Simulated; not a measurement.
Two isomers of CH8B2Si: A = `BC(B)[SiH3]`, B = `BB[SiH2]C`.

Computed with an electronic-structure code on PBE0-D4/def2-TZVP structures; ΔE is electronic, products minus reactants. CBS: MP2 limit from def2 TZ/QZ plus the TZ coupled-cluster correction, frozen cores. Functionals use def2-TZVPP. B3LYP here is the variant with VWN-RPA as its local correlation; programs differ in this. One conformer a species, not always the lowest.

Q: Which isomer does CCSD(T)/CBS put lower? Give the gap. (An estimate is asked.)

A: the program gave: A, by 66.2 kJ/mol.

Q: Give E(B) − E(A) in kJ/mol with B3LYP, ωB97M-V, CCSD/def2-TZVPP, r2SCAN-D4, HF/def2-TZVPP, LDA (SPW92), MP2/def2-TZVPP. (An estimate is asked.)

A: the program gave: B3LYP 48.4, ωB97M-V 67.7, CCSD/def2-TZVPP 63.5, r2SCAN-D4 54.3, HF/def2-TZVPP 55.5, LDA (SPW92) 60.6, MP2/def2-TZVPP 80.3. None reverses the order clearly.

Q: Does the order hold for the free energy at 298.15 K (harmonic terms from PBE0-D4)? (Estimate.)

A: Computed: Yes: G(B) − G(A) = +63.1 kJ/mol, for one conformer each. Modes under 60 cm⁻¹, often nearly free rotors, make the harmonic entropy too high.

Largest T1 diagnostic: 0.013.

From r2SCAN to r2SCAN0 (25 % exact exchange), in def2-TZVPP and without D4, E(B) − E(A) moves by +6.0 kJ/mol. At CCSD(T), def2-SVP lies +4.2 kJ/mol from the extrapolated value and def2-TZVPP +0.5 kJ/mol.

Wall-clock times of runs on species here (12 atoms): PBE0-D4/def2-TZVPP single point (2 runs), 1.6 to 4.3 s each; r2SCAN-D4/def2-TZVPP single point (2 runs), 2.8 to 7 s each; PBE0-D4/def2-TZVP relaxation (2 runs), 34 s to 1.8 min each; CCSD(T)/def2-TZVPP single point (2 runs), 2.1 to 10 min each. They ran on 2 threads of AMD EPYC 9R45 or Arm Neoverse V1. The hosts were shared, and the program was a development build.
